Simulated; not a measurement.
Q: Isoelectronic series with 52 electrons, all held in the configuration [Kr] 4d10 5s2 5p4, which need not be the ground one along the series. Method: scalar-relativistic Kohn-Sham, PBEsol, spin-polarised, spherical densities, point nucleus; open shells are filled with parallel spins first (spin-orbit coupling, left out, can overturn this in heavy ions); computed with a radial shooting solver on a logarithmic mesh with Libxc functionals. Total energies (hartree) and mean radii <r> (bohr):

ion,E (hartree),5p down,5p up
Te,-6791.60814,2.694,2.642
La5+,-8484.5295,1.662,1.659
Sm10+,-10394.9104,1.283,1.282
Hf20+,-14897.2767,0.9067,0.9066
Ir25+,-17508.5721,0.7942,0.7942
Pb30+,-20376.3154,0.7070,0.7071
Fr35+,-23516.1586,0.6372,0.6372
U40+,-26947.4347,0.5797,0.5797

Estimate the row of Ho15+.

A: E (hartree) -12529.5898; 5p down 1.059; 5p up 1.059.

Run times: 9 timed runs behind this took 0.22 to 0.23 s of wall time each (median 0.22 s), on one thread (processor not recorded).
